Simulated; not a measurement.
Pa54+, 37 electrons, occupied as [Kr] 4d1 (the NIST ground configuration).

Method: Dirac Kohn-Sham, PBE, spin-unpolarised, spherical densities, finite nucleus; open shells fill j = l - 1/2 first; Fermi nuclear charge, rms radius 5.6995 fm; computed with a radial shooting solver on a logarithmic mesh with Libxc functionals.

Energy parts (eV):
| part | energy |
|---|---|
| total | -682107.83 |
| kinetic | 842097.52 |
| electron-nucleus | -1642424.05 |
| Hartree | 127731.55 |
| exchange-correlation | -9512.85 |

Orbitals (lengths in bohr, moments of r in powers of bohr; r(90%) holds 90 % of the orbital's charge):
1s1/2: occ. 2; eigenvalue (eV) -115577.0; <r^4> 2.080e-07; r(90%) 0.0257; <r^2> 0.0002703
2s1/2: occ. 2; eigenvalue (eV) -23888.60; <r^4> 0.00002824; r(90%) 0.0908; <r^2> 0.003980
2p1/2: occ. 2; eigenvalue (eV) -23157.99; <r^4> 0.00001617; r(90%) 0.0787; <r^2> 0.002746
2p3/2: occ. 4; eigenvalue (eV) -19527.77; <r^4> 0.00002993; r(90%) 0.0920; <r^2> 0.003906
3s1/2: occ. 2; eigenvalue (eV) -8094.116; <r^4> 0.0009492; r(90%) 0.218; <r^2> 0.02511
3p1/2: occ. 2; eigenvalue (eV) -7767.810; <r^4> 0.0008002; r(90%) 0.209; <r^2> 0.02250
3p3/2: occ. 4; eigenvalue (eV) -6906.775; <r^4> 0.001226; r(90%) 0.233; <r^2> 0.02817
3d3/2: occ. 4; eigenvalue (eV) -6396.529; <r^4> 0.0007624; r(90%) 0.208; <r^2> 0.02102
3d5/2: occ. 6; eigenvalue (eV) -6218.749; <r^4> 0.0008610; r(90%) 0.214; <r^2> 0.02251
4s1/2: occ. 2; eigenvalue (eV) -3814.650; <r^4> 0.01375; r(90%) 0.421; <r^2> 0.09941
4p1/2: occ. 2; eigenvalue (eV) -3669.263; <r^4> 0.01328; r(90%) 0.418; <r^2> 0.09680
4p3/2: occ. 4; eigenvalue (eV) -3382.738; <r^4> 0.01819; r(90%) 0.452; <r^2> 0.1138
4d3/2: occ. 1; eigenvalue (eV) -3160.261; <r^4> 0.01618; r(90%) 0.442; <r^2> 0.1053
4d5/2: occ. 0; eigenvalue (eV) -3100.852; <r^4> 0.01755; r(90%) 0.451; <r^2> 0.1099

The highest occupied level is 4d3/2 at -3160.3 eV. For comparison, the ionisation energy in NIST's Atomic Spectra Database is 3193 eV (theoretical). In exact Kohn-Sham theory the highest level is minus the ionisation energy, but local and semilocal functionals leave it too shallow, through self-interaction and a potential that decays too fast; potentials with the right tail come closer.

Beside tabulated values, note that spin-unpolarised runs miss the spin-polarisation part of the exchange energy of open shells.

Timing: the calculation behind this needed 0.1 s of wall time on one thread (processor not recorded).
